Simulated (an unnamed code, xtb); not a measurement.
Ligand exchange: C3H8 + HI → C2H5I + CH4

Species: C3H8 (propane) `CCC`, singlet; HI (hydrogen iodide), singlet; C2H5I `CCI`, singlet; CH4 `C`, singlet. The partners trade CH3 for I: C–CH3 and H–I bonds give way to C–I and H–CH3.

Shapes, held fixed at every level: PBE0-D4/def2-TZVP. Programs: unnamed code, xtb 6.7.1. The zero-point and thermal change to 298 K, harmonic and unscaled (PBE0-D4/def2-TZVP), is +4.6 kJ/mol.

**What was measured.** Tabulated heats of formation (Active Thermochemical Tables): C3H8 -104.4; HI +26.5; C2H5I -7.1; CH4 -74.5 kJ/mol, which give ΔH(298 K) = -3.7 kJ/mol.

| level | kind | ΔH (kJ/mol) | computed − measured | core time (all species) |
| --- | --- | --- | --- | --- |
| GFN1-xTB | semi-empirical | +58.2 | +61.9 | - |
| PBE-D4/def2-TZVPP | GGA | -6.8 | -3.1 | 12 s |
| r2SCAN-D4/def2-TZVPP | meta-GGA | -5.7 | -2.0 | 22 s |
| B3LYP-D4/def2-TZVPP | global hybrid | -6.6 | -2.9 | 17 s |
| wB97M-V/def2-TZVPP | range-separated hybrid | -1.4 | +2.3 | 49 s |
| wB97X-V/def2-TZVPP | range-separated hybrid | -0.1 | +3.6 | 35 s |
| CCSD(T)/def2-SVP | coupled cluster or CI | +14.9 | +18.5 | 13 s |
| CCSD(T)/def2-TZVPP | coupled cluster or CI | -2.5 | +1.2 | 4.6 min |

Nearest: CCSD(T)/def2-TZVPP (+1.2); farthest: GFN1-xTB (+61.9). 6 of 8 levels lie within 10 kJ/mol. For atoms past krypton def2 sets carry core potentials with scalar relativity. Correlated rows may include outer-core shells of I, which these sets cover unevenly. Core time is wall time times threads, on shared x86 and Arm servers, and rough.

Run times: 47 timed runs behind this, on 1 to 4 threads of various AMD EPYC, Arm Neoverse and Intel Xeon processors (where recorded). Among them: PBE0-D4/def2-TZVP vibrational analysis in the unnamed code (4 runs, 2 to 11 atoms), 1.7 s to 1.7 min each on 2 to 4 threads. Each time covers all that its run computed. Some hosts were shared with other jobs. The unnamed code was a development build.
